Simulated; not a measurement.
Values are calculated unless marked as measured or tabulated.
Dispersion coefficients C6 (hartree bohr^6) between ground-configuration atoms and ions, from the Casimir-Polder integral (3/pi) of alpha_A(iw) alpha_B(iw). Code: a radial shooting solver on a logarithmic mesh with Libxc functionals. Model: scalar-relativistic Kohn-Sham, LB94 model potential, spin-polarised, spherical densities, finite nucleus; Fermi nuclear charge, rms radius of each element as measured or else 0.836 A^(1/3) + 0.57 fm. Response by self-consistent Sternheimer equations with the Hartree and adiabatic LDA kernel, the relativistic mass of each level held fixed and spin-orbit coupling left out. For heavy and open-shell atoms this level of theory can miss by tens of per cent.

C6,Hg,Tl+,Pb2+,Bi3+,At5+,Rn6+,Fr7+,Ra8+
Hg,257.6,,,,,,,
Tl+,184.8,134.7,,,,,,
Pb2+,141.3,104.2,81.32,,,,,
Bi3+,112.4,83.64,65.72,53.40,,,,
At5+,76.57,57.75,45.86,37.59,26.82,,,
Rn6+,64.81,49.15,39.20,32.24,23.13,20.00,,
Fr7+,55.53,42.32,33.88,27.95,20.16,17.46,15.28,
Ra8+,48.07,36.79,29.56,24.45,17.72,15.38,13.48,11.91

Static polarisabilities (bohr^3): Hg ([Hg]) 27.73, Tl+ ([Hg]) 17.16, Pb2+ ([Hg]) 11.90, Bi3+ ([Hg]) 8.796, At5+ ([Hg]) 5.390, Rn6+ ([Hg]) 4.381, Fr7+ ([Hg]) 3.624, Ra8+ ([Hg]) 3.040. The combination rule 2 Ca Cb / ((alpha_b/alpha_a) Ca + (alpha_a/alpha_b) Cb) gives 47.79 for Tl+-Rn6+, against 49.15 from the integral.

Timing: 8 timed runs behind this took 3 to 3.4 s of wall time each (median 3.2 s), on one thread (processor not recorded).
